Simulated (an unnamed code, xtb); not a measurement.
C2HBSn: 3 structures ranked

3 gas-phase structures of C2HBSn, found in a search over its isomers (lower ones may exist). Each was relaxed with GFN2-xTB:

A. a singlet given by its coordinates
B. `B=C=[C]=[Sn]`, a triplet
C. `C#C[B]=[Sn]`, a triplet

A (Å):

```yaml
atoms:
  - { symbol: C, position_ang: [0.7729, 0.5546, -0.7485] }
  - { symbol: C, position_ang: [0.0445, -0.2865, 0.2160] }
  - { symbol: B, position_ang: [1.0288, -0.9172, -0.7145] }
  - { symbol: Sn, position_ang: [-0.5552, 1.7673, 0.4282] }
  - { symbol: H, position_ang: [1.5771, -1.8491, -1.1109] }
```

Close contacts (Å): C1–C2 1.47, C1–B3 1.49, C1–Sn4 2.15, C2–B3 1.49, C2–Sn4 2.15, B3–H5 1.15.

**Question.** Make a reasoned guess at their ranking by r2SCAN-D4/def2-SVP single-point energy.

**Answer.** Calculated order at r2SCAN-D4/def2-SVP: C (0.0), A (1.3), B (2.2) kJ/mol. Less than 1 kcal/mol parts C and A; A and B, so the order within those pairs means little. CCSD(T)/def2-TZVPP after further relaxation puts A lowest instead.

Energies above the lowest of each column, in kJ/mol; the last columns are at B3LYP-D3(BJ)/def2-SVP geometries (a dash: not run or not comparable):

```json
{"structure": "C", "HF/STO-3G": "–", "r2SCAN-D4/def2-SVP": "0.0", "B3LYP-D3(BJ)/def2-SVP": "0.0", "CCSD(T)/def2-TZVPP": "26.7"}
{"structure": "A", "HF/STO-3G": "0.0", "r2SCAN-D4/def2-SVP": "1.3", "B3LYP-D3(BJ)/def2-SVP": "4.9", "CCSD(T)/def2-TZVPP": "0.0"}
{"structure": "B", "HF/STO-3G": "26.5", "r2SCAN-D4/def2-SVP": "2.2", "B3LYP-D3(BJ)/def2-SVP": "2.9", "CCSD(T)/def2-TZVPP": "57.3"}
```

CCSD(T)/def2-TZVPP puts A lowest; r2SCAN-D4/def2-SVP picks C, B3LYP-D3(BJ)/def2-SVP picks C. CCSD(T)/def2-TZVPP orders those it was run on as A (0.0), C (26.7), B (57.3) kJ/mol. GFN2-xTB has no spin polarisation and isn't compared across spin states. Open shells are spin-unrestricted, some with notable spin contamination. Atoms past krypton carry core potentials in the def2 sets, without spin–orbit terms.

Programs: unnamed code, xtb 6.7.1.

Wall time of the runs with 5 atoms in the input: unnamed code (14 runs), 0.5 to 86 s each. They ran on one thread of Arm Neoverse V2. Each time covers all that its run computed. The hosts were shared, so the times are rough. The unnamed code was a development build.
